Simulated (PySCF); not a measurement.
# Correlation energy of At (astatine, neutral)

[Xe] 4f14 5d10 6s2 6p5, 2P determinant. Computed with PySCF 2.14 in def2-TZVPPD with the def2 core potential (60 electrons) (7s6p4d2f, 59 functions), with scalar relativity through the core potential. Frozen: nothing; 25 electrons correlated.

MP2 pair energies summed by pair of shells (mhartree):

```tsv
pair	energy	share (%)
5d-5d	-254.07	42.7
5d-6p	-91.55	15.4
6p-6p	-62.34	10.5
5d-6s	-49.31	8.3
5p-5d	-48.36	8.1
6s-6p	-32.56	5.5
5p-5p	-20.28	3.4
5s-5d	-9.74	1.6
5p-6p	-6.94	1.2
5p-6s	-6.23	1.0
5s-5p	-5.70	1.0
6s-6s	-5.70	1.0
5s-5s	-1.50	0.3
5s-6p	-0.50	0.1
5s-6s	-0.42	0.1
```

Total MP2 correlation energy: -595.20 mhartree.

Same-spin part -218.30 and opposite-spin part -376.90 mhartree; SCS-MP2 scales them by 1/3 and 6/5 to -525.05 mhartree.

The basis has no tight functions for the innermost shells, so their pair energies are far from complete.

This basis was not built for core-valence correlation, so the inner-shell part is incomplete.
